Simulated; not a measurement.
F2Mg (SMILES [F][Mg][F]), singlet, at a GFN2-xTB geometry (such geometries of metal compounds can be far from the true shape).

Input for the program:
Input:
```yaml
crystal:
  periodic: [false, false, false]
  atoms:
    - {symbol: Mg, position_ang: [0.40305854, -0.05533096, -0.13647722]}
    - {symbol: F, position_ang: [-0.45725792, 1.18552207, -0.93154954]}
    - {symbol: F, position_ang: [-0.08015346, -1.11174745, 1.11351917]}
basis:
  gaussian:
    orbitals: STO-3G
hamiltonian:
  xc: pbe
```

Question: Predict the number of basis functions from PBE/STO-3G.

Answer: 19

Question: What total energy does PBE/STO-3G give?

Answer: -394.0500 Eh
